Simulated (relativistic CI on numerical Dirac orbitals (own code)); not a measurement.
Radial Dirac CI calculation of Hs21+.

Command:

```sh
python run_levels.py task.json out
```

Input:

```
atom Hs  Z=108  charge=21  electrons=87
nucleus A=269  rms_radius_fm=5.9666
hamiltonian dirac-coulomb  breit=on  qed=on  c_scale=1
orbitals kli  potential=per-configuration
slater_scale 1
correlation none
mixing on
grid step=0.0125 r_max=11.8
scf mixing=0.4 start=thomas-fermi max_iterations=150 tolerance=2e-08 node_fill=0.05
configurations
  [Xe] 4f14 5d10 5f7 6s2
end
```

Output:

```
SCF 1: [Xe] 4f14 5d10 5f7 6s2
 iter      energy (Ha)   residual   last orbital (Ha)
    1    -42618.411559   3.96e+00    -16.31538
    2    -42671.524268   1.30e+00    -18.23067
    3    -42682.558521   2.34e-01    -19.35984
    4    -42682.892209   6.91e-02    -19.36586
    5    -42682.903974   8.92e-03    -19.31328
    6    -42682.906720   7.73e-04    -19.30444
    7    -42682.906700   1.25e-04    -19.30310
    8    -42682.906739   7.35e-06    -19.30332
    9    -42682.906737   3.62e-06    -19.30331
   10    -42682.906737   1.08e-07    -19.30331
   11    -42682.906737   9.29e-09    -19.30331
orbital energies (Ha): 5s -40.8557  5p1/2 -37.2684  5p3/2 -31.0087  5d3/2 -25.6857  5d5/2 -24.7270  6s -19.3033  5f5/2 -18.3249  5f7/2 -18.0994
configuration averages (Ha): Dirac-Coulomb, Breit, QED
  5f7                         -42682.906737   68.858996   49.620706
levels: no., configuration, term, J, E (cm-1), weight
   1 5f7                    8S*  7/2              0.0  0.36
   2 5f7                    8S*  7/2          28475.3  0.24
   3 5f7                    6D*  5/2          48500.2  0.23
   4 5f7                    4H*  9/2          51038.2  0.23
   5 5f7                    6I*  7/2          54882.5  0.21
   6 5f7                    4K*  17/2         57947.3  0.33
   7 5f7                    6P*  3/2          60025.0  0.37
   8 5f7                    6I*  11/2         62001.2  0.30
   9 5f7                    6I*  13/2         65422.7  0.30
  10 5f7                    6I*  9/2          68255.0  0.17
  11 5f7                    6I*  15/2         69896.7  0.43
  12 5f7                    4D*  7/2          72441.8  0.26
  13 5f7                    6D*  5/2          76537.3  0.20
  14 5f7                    6G*  11/2         79556.6  0.27
lowest total energy -42565.274868 Ha
end: converged
```

Against the reference input this run has: start potential thomas-fermi. The reference run ends at -42565.274868 Ha with Breit and QED terms. The change (start potential thomas-fermi) leaves the energy and the levels as they were.
